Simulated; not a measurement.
Total energies of Hf(vinyl)4 (C8H12Hf) from the program at PBE0-D4/def2-TZVP, gas phase (1 Eh = 27.2114 eV = 2625.5 kJ/mol). The reference geometry is relaxed at PBE0-D4/def2-SVP.

| state | geometry | energy (Eh) |
| --- | --- | --- |
| charge 0 singlet | reference | -359.68976 |
| charge 1 doublet | reference | -359.36039 |
| charge 1 doublet | relaxed at PBE0-D4/def2-SVP | -359.39244 |
| charge 0 triplet | relaxed at PBE0-D4/def2-SVP | -359.60979 |
| free Hf atom (triplet) | – | -47.84253 |
| free C atom (triplet) | – | -37.80537 |
| free H atom (doublet) | – | -0.50104 |

In the def2 sets Hf takes a core potential; there is no spin–orbit coupling.

(1) Work out the vertical ionisation energy to the doublet.

(2) How much does the charge 1 doublet relax, and what is the adiabatic ionisation energy?

(3) Which of the charge 0 states is lowest, and how far above it are the others?

(4) What is the binding energy per atom against free atoms?

(1) E(charge 1 doublet) − E(charge 0 singlet) = -359.36039 − (-359.68976) = 0.32937 Eh = 8.96 eV. For comparison, −ε of the highest occupied level is 7.41 eV at this level, 1.55 eV less.

(2) Relaxation: -359.36039 − (-359.39244) = 0.03205 Eh = 0.87 eV. Adiabatic ionisation energy: 0.29732 Eh = 8.09 eV, without zero-point energy. 

(3) The singlet. triplet: -359.60979 − (-359.68976) = 0.07997 Eh = 210.0 kJ/mol.

(4) Atoms: 1 × (-47.84253) + 8 × (-37.80537) + 12 × (-0.50104) = -356.29797 Eh. Binding: -356.29797 − (-359.68976) = 3.39179 Eh = 92.30 eV, or 4.40 eV for each of 21 atoms (no zero-point energy, no counterpoise term).

Cost: 4 timed runs behind this (PBE0-D4/def2-TZVP single point; inputs of 21 atoms) took 11 s to 2.1 min of wall time each, on 4 threads of Arm Neoverse V2. Launch command: `dft run in.yaml --threads 4 --pin off --events-out ev --progress --plain --max-ram 4787MiB`. The hosts were shared with other jobs. The program was a development build.
